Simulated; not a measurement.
Q: Name a neutral molecule of C, Cl, Ga, O and H with HOMO energy (PBE/def2-TZVPP) between -7.00 and -6.70 eV and size of the dipole moment (PBE/def2-TZVPP) between 0.85 and 1.15 D (PBE0-D4/def2-TZVP geometry).

A: `CC(C)[O][GaH][Cl]` (-6.70 eV, 1.03 D). Other molecules can fit too; these were computed, each in one conformer that needn't be the lowest.

Wall time of a run on this molecule: PBE0-D4/def2-TZVP relaxation, 43 s. It ran on one NVIDIA H100 GPU, with 2 threads of AMD EPYC 7R13. Shared host and GPU; development build.
